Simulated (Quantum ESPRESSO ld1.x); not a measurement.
Question: The aim is neutral protactinium in [Rn] 5f2 6d1 7s2. This ld1.x (Quantum ESPRESSO 7.5) run was made with `OMP_NUM_THREADS=1 ld1.x < ld1.in > ld1.out`. Can the result be used? Name any fault.

```
 &input
    zed=91.0,
    iswitch=1,
    rel=1,
    lsd=1,
    dft='PZ',
    config='[Rn] 5f2 6d1 7s2',
    tr2=1e-2,
    prefix='ld1',
    max_out_wfc=37,
    file_charge='ld1.rho',
 /
```

Output (excerpt):

```
     Program LD1 v.7.5 starts

     --------------------------- All-electron run ----------------------------

     scalar relativistic calculation

     atomic number is 91.00
     dft =PZ   lsd =1 sic =0 latt =0  beta=0.20 tr2=1.0E-02
     Exchange-correlation= PZ
                           (   1   1   0   0   0   0   0)
     mesh =2141 r(mesh) = 100.39782 a.u. xmin = -8.00 dx = 0.00800
     1 Ry =  13.60569312 eV, c = 137.03599908

     n l     nl                  e(Ry)          e(Ha)          e(eV)
     1 0     1S 1( 1.00)     -8303.0899     -4151.5449   -112969.2928
     2 0     2S 1( 1.00)     -1545.9942      -772.9971    -21034.3225
     2 1     2P 1( 3.00)     -1288.8535      -644.4268    -17535.7454
     3 0     3S 1( 1.00)      -388.7739      -194.3869     -5289.5381
     3 1     3P 1( 3.00)      -317.2388      -158.6194     -4316.2539
     4 0     4S 1( 1.00)       -98.2698       -49.1349     -1337.0293
     4 1     4P 1( 3.00)       -74.9037       -37.4519     -1019.1169
     3 2     3D 1( 5.00)      -254.2297      -127.1149     -3458.9718
     5 0     5S 1( 1.00)       -21.7234       -10.8617      -295.5615
     5 1     5P 1( 3.00)       -14.5380        -7.2690      -197.7994
     4 2     4D 1( 5.00)       -51.0828       -25.5414      -695.0170
     6 0     6S 1( 1.00)        -3.4508        -1.7254       -46.9507
     5 2     5D 1( 5.00)        -6.9211        -3.4606       -94.1670
     4 3     4F 1( 7.00)       -25.6828       -12.8414      -349.4321
     6 1     6P 1( 3.00)        -1.7232        -0.8616       -23.4460
     5 3     5F 1( 2.00)        -0.2568        -0.1284        -3.4936
     6 2     6D 1( 1.00)        -0.2240        -0.1120        -3.0477
     7 0     7S 1( 1.00)        -0.3451        -0.1726        -4.6956
     1 0     1S 2( 1.00)     -8303.0900     -4151.5450   -112969.2941
     2 0     2S 2( 1.00)     -1545.9930      -772.9965    -21034.3067
     2 1     2P 2( 3.00)     -1288.8525      -644.4263    -17535.7319
     3 0     3S 2( 1.00)      -388.7631      -194.3816     -5289.3919
     3 1     3P 2( 3.00)      -317.2278      -158.6139     -4316.1036
     4 0     4S 2( 1.00)       -98.2613       -49.1306     -1336.9127
     4 1     4P 2( 3.00)       -74.8958       -37.4479     -1019.0093
     3 2     3D 2( 5.00)      -254.2207      -127.1103     -3458.8485
     5 0     5S 2( 1.00)       -21.6840       -10.8420      -295.0264
     5 1     5P 2( 3.00)       -14.4872        -7.2436      -197.1077
     4 2     4D 2( 5.00)       -51.0742       -25.5371      -694.8996
     6 0     6S 2( 1.00)        -3.3698        -1.6849       -45.8483
     5 2     5D 2( 5.00)        -6.8568        -3.4284       -93.2918
     4 3     4F 2( 7.00)       -25.6708       -12.8354      -349.2694
     6 1     6P 2( 3.00)        -1.6477        -0.8238       -22.4181
     5 3     5F 2( 0.00)        -0.1809        -0.0904        -2.4606
     6 2     6D 2( 0.00)        -0.1739        -0.0870        -2.3664
     7 0     7S 2( 1.00)        -0.3098        -0.1549        -4.2145

     final scf error:  3.4E-03 reached in  10 iterations

     Etot =  -54389.227604 Ry,  -27194.613802 Ha, -740003.139980 eV
     Total magnetization:    3.00 Bohr mag.

     Ekin =   63726.335539 Ry,   31863.167770 Ha,  867040.965202 eV
     Encl = -137512.758995 Ry,  -68756.379497 Ha,-1870956.399376 eV
     Eh   =   20295.586696 Ry,   10147.793348 Ha,  276135.524334 eV
     Exc  =    -898.390845 Ry,    -449.195422 Ha,  -12223.230140 eV
```

Answer: No (inaccurate). The line at issue: tr2=1e-2. The cycle stops early, after 10 iterations, and the energy is off by -2.316 hartree against the sound run. The sound input gives -27192.298 hartree.

Cost: of two timed runs behind this (1 unconverged or failed), the shorter lasted 0.88 s of wall time and the longer 1.3 s, on one thread of Intel Xeon at 2.6 GHz. The hosts were shared, so the times are rough.
